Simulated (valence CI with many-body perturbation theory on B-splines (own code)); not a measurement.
## Lv LXXXIV: calculated level list

Level of theory: configuration interaction combined with many-body perturbation theory (CI+MBPT): five valence electrons over a frozen Dirac-Fock core [Ar] 3d10, a basis of 9 s, 9 p, 8 d, 6 f, 3 g, 1 h functions for each j, with the one-electron correlation potential Σ1, the two-electron term Σ2, the three-electron term Σ3, Breit, model QED; selected CI, second order for the rest, scaled by the run's own slope (own B-spline code, finite nucleus).

The last digits are not significant, and no measured levels were compared; by estimate large intervals hold to a few tenths of a per cent, small ones and those within an open d or f shell to about a per cent. Among the levels kept, up to 750 cm⁻¹ of a level comes from second order outside the variational space, and about a tenth of that is noise between levels of different J, which matters for small intervals. The start configuration was taken from a lighter ion of the sequence.

Levels 1 to 33 of 33, with energies above the lowest level, (4s^2 4p1/2^2 4p3/2) J=3/2. "Leading %" is the weight of the configuration and term that name the level; weights of strongly mixed levels are sums over their largest components and can fall short, so below about 35 % the name and the second component can differ from the true leading terms, or belong to a minority configuration. In the jj column 3d3/2^4 stands for four electrons in 3d with j = 3/2. Lifetimes count E1, E2, E3, M1 and M2 decay at the calculated energies, and are blank where another channel may lead or the interval is too uncertain; long ones can be off by a factor of two.

| No. | Configuration | Term | J | E (eV) | Leading % | Lifetime | Second component | g | Leading jj |
| --- | --- | --- | --- | --- | --- | --- | --- | --- | --- |
| 1 | 4s2 4p3 | 2P° | 3/2 | 0.0 | 50 |  | 28 % 4s2 4p3 2D° | 1.322 | 4s^2 4p1/2^2 4p3/2 (100 %) |
| 2 | 4s2 4p2 4d | 2D | 3/2 | 315.4 | 44 | 11.7 ps | 32 % 4s2 4p2 4d 4F | 0.781 | 4s^2 4p1/2^2 4d3/2 (100 %) |
| 3 | 4s2 4p2 4d | 2D | 5/2 | 532.2 | 37 | 371 fs | 18 % 4s2 4p2 4d 4D | 1.187 | 4s^2 4p1/2^2 4d5/2 (100 %) |
| 4 | 4s2 4p2 4f | 2F° | 5/2 | 865.1 | 42 | 490 fs | 29 % 4s2 4p2 4f 4G° | 0.842 | 4s^2 4p1/2^2 4f5/2 (100 %) |
| 5 | 4s2 4p2 4f | 2F° | 7/2 | 935.6 | 38 | 1.16 ps | 17 % 4s2 4p2 4f 4F° | 1.130 | 4s^2 4p1/2^2 4f7/2 (100 %) |
| 6 | 4s2 4p3 | 4S° | 3/2 | 1165.9 | 55 | 74.6 ps | 44 % 4s2 4p3 2D° | 1.453 | 4s^2 4p1/2 4p3/2^2 (100 %) |
| 7 | 4s2 4p3 | 2D° | 5/2 | 1174.7 | 100 | 38.8 ps |  | 1.182 | 4s^2 4p1/2 4p3/2^2 (100 %) |
| 8 | 4s2 4p3 | 2P° | 1/2 | 1187.9 | 100 | 101 ps |  | 0.641 | 4s^2 4p1/2 4p3/2^2 (100 %) |
| 9 | 4s 4p4 | 4P | 5/2 | 1388.4 | 66 | 118 fs | 31 % 4s 4p4 2D | 1.451 | 4s 4p1/2^2 4p3/2^2 (98 %) |
| 10 | 4s 4p4 | 2S | 1/2 | 1417.0 | 63 | 46.2 fs | 22 % 4s 4p4 4P | 1.990 | 4s 4p1/2^2 4p3/2^2 (95 %) |
| 11 | 4s 4p4 | 2P | 3/2 | 1418.4 | 49 | 24.6 fs | 31 % 4s 4p4 2D | 1.177 | 4s 4p1/2^2 4p3/2^2 (91 %) |
| 12 | 4s2 4p2 4d | 4F | 5/2 | 1478.2 | 46 | 15.2 ps | 44 % 4s2 4p2 4d 2F | 0.956 | 4s^2 4p1/2 4p3/2 4d3/2 (99 %) |
| 13 | 4s2 4p2 4d | 4F | 3/2 | 1480.4 | 40 | 294 fs | 26 % 4s2 4p2 4d 4D | 0.881 | 4s^2 4p1/2 4p3/2 4d3/2 (98 %) |
| 14 | 4s2 4p2 4d | 4D | 1/2 | 1480.6 | 80 | 15.0 ps | 13 % 4s2 4p2 4d 2P | 0.188 | 4s^2 4p1/2 4p3/2 4d3/2 (99 %) |
| 15 | 4s2 4p2 4d | 2G | 7/2 | 1488.2 | 57 | 41.1 ps | 25 % 4s2 4p2 4d 2F | 1.000 | 4s^2 4p1/2 4p3/2 4d3/2 (100 %) |
| 16 | 4s2 4p2 4d | 2D | 5/2 | 1516.5 | 38 | 14.6 fs | 24 % 4s2 4p2 4d 2F | 1.130 | 4s^2 4p1/2 4p3/2 4d3/2 (98 %) |
| 17 | 4s2 4p2 4d | 2D | 3/2 | 1520.8 | 37 | 9.91 fs | 26 % 4s2 4p2 4d 2P | 1.177 | 4s^2 4p1/2 4p3/2 4d3/2 (92 %) |
| 18 | 4s2 4p2 4d | 2P | 1/2 | 1522.3 | 40 | 12.6 fs | 32 % 4s2 4p2 4d 4P | 1.663 | 4s^2 4p1/2 4p3/2 4d3/2 (96 %) |
| 19 | 4s2 4p2 4d | 4D | 7/2 | 1680.1 | 49 | 80.2 ps | 35 % 4s2 4p2 4d 4F | 1.301 | 4s^2 4p1/2 4p3/2 4d5/2 (100 %) |
| 20 | 4s2 4p2 4d | 2G | 9/2 | 1690.5 | 66 | 223 ps | 34 % 4s2 4p2 4d 4F | 1.171 | 4s^2 4p1/2 4p3/2 4d5/2 (100 %) |
| 21 | 4s2 4p2 4d | 2P | 3/2 | 1694.0 | 48 | 499 fs | 22 % 4s2 4p2 4d 4P | 1.313 | 4s^2 4p1/2 4p3/2 4d5/2 (99 %) |
| 22 | 4s2 4p2 4d | 2F | 5/2 | 1697.6 | 39 | 523 fs | 27 % 4s2 4p2 4d 2D | 1.095 | 4s^2 4p1/2 4p3/2 4d5/2 (100 %) |
| 23 | 4s 4p3 4d | 4D° | 5/2 | 1700.2 | 29 | 2.92 ps | 16 % 4s 4p3 4d 6D° | 1.228 | 4s 4p1/2^2 4p3/2 4d3/2 (99 %) |
| 24 | 4s 4p3 4d | 4D° | 3/2 | 1701.1 | 30 | 541 fs | 18 % 4s 4p3 4d 6D° | 1.227 | 4s 4p1/2^2 4p3/2 4d3/2 (99 %) |
| 25 | 4s 4p3 4d | 4P° | 1/2 | 1702.0 | 48 | 5.06 ps | 23 % 4s 4p3 4d 6D° | 2.242 | 4s 4p1/2^2 4p3/2 4d3/2 (99 %) |
| 26 | 4s 4p3 4d | 2F° | 7/2 | 1710.8 | 28 | 3.33 ps | 22 % 4s 4p3 4d 4F° | 1.201 | 4s 4p1/2^2 4p3/2 4d3/2 (99 %) |
| 27 | 4s2 4p2 4d | 4P | 5/2 | 1713.3 | 43 | 186 fs | 35 % 4s2 4p2 4d 2D | 1.296 | 4s^2 4p1/2 4p3/2 4d5/2 (99 %) |
| 28 | 4s2 4p2 4d | 2F | 7/2 | 1717.3 | 69 | 215 fs | 18 % 4s2 4p2 4d 4F | 1.134 | 4s^2 4p1/2 4p3/2 4d5/2 (99 %) |
| 29 | 4s2 4p2 4d | 2D | 3/2 | 1722.3 | 60 | 320 fs | 23 % 4s2 4p2 4d 2P | 0.935 | 4s^2 4p1/2 4p3/2 4d5/2 (99 %) |
| 30 | 4s2 4p2 4d | 2P | 1/2 | 1723.9 | 55 | 270 fs | 38 % 4s2 4p2 4d 2S | 1.218 | 4s^2 4p1/2 4p3/2 4d5/2 (99 %) |
| 31 | 4s 4p3 4d | 2D° | 3/2 | 1727.7 | 35 | 44.9 fs | 14 % 4s 4p3 4d 4D° | 1.005 | 4s 4p1/2^2 4p3/2 4d3/2 (94 %) |
| 32 | 4s 4p3 4d | 2F° | 5/2 | 1734.7 | 36 | 23.6 fs | 20 % 4s 4p3 4d 4G° | 0.926 | 4s 4p1/2^2 4p3/2 4d3/2 (96 %) |
| 33 | 4s 4p3 4d | 4D° | 1/2 | 1736.7 | 44 | 28.7 fs | 31 % 4s 4p3 4d 2P° | 0.539 | 4s 4p1/2^2 4p3/2 4d3/2 (96 %) |

The ionisation energy to 4s2 4p2 3P_0 of the next ion comes out as 7243.3 eV. All 33 levels together are meant to be complete up to 1796.8 eV.

Timing: the run behind this took 63 s (wall time) on one thread of Arm Neoverse V1. The host was shared with other jobs.
